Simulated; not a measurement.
Q: Charge is removed step by step from the 4f down level of Fr3+, starting from [Xe] 4f(up 7, down 7) 5d10 6s2 6p4. Code: a radial shooting solver on a logarithmic mesh with Libxc functionals. Model: scalar-relativistic Kohn-Sham, BLYP, spin-polarised, spherical densities, finite nucleus; open shells are filled with parallel spins first (spin-orbit coupling, left out, can overturn this in heavy ions); Fermi nuclear charge, rms radius 5.6951 fm. At the starting occupation the eigenvalue is -271.96 eV. Estimate the energy to remove one whole electron from this level, the eigenvalue at the end, and how far E(n) bends from a straight line.

A: Delta-SCF 289.74 eV; final eigenvalue -307.99 eV; the deviation from the straight line is -4.500 eV at 0.5 electron removed, the largest on the grid computed. Slater's transition state (half an electron removed) gives 289.76 eV. Integrating minus the eigenvalue over the occupation (Janak's theorem) gives 289.83 eV. In this scalar-relativistic scheme the density is built from large components alone, so the theorem holds only approximately. The mean slope of the eigenvalue, de/dn, is 36.0 eV per electron.

Run times: 9 timed runs behind this took 0.29 to 0.36 s of wall time each (median 0.29 s), on one thread (processor not recorded).
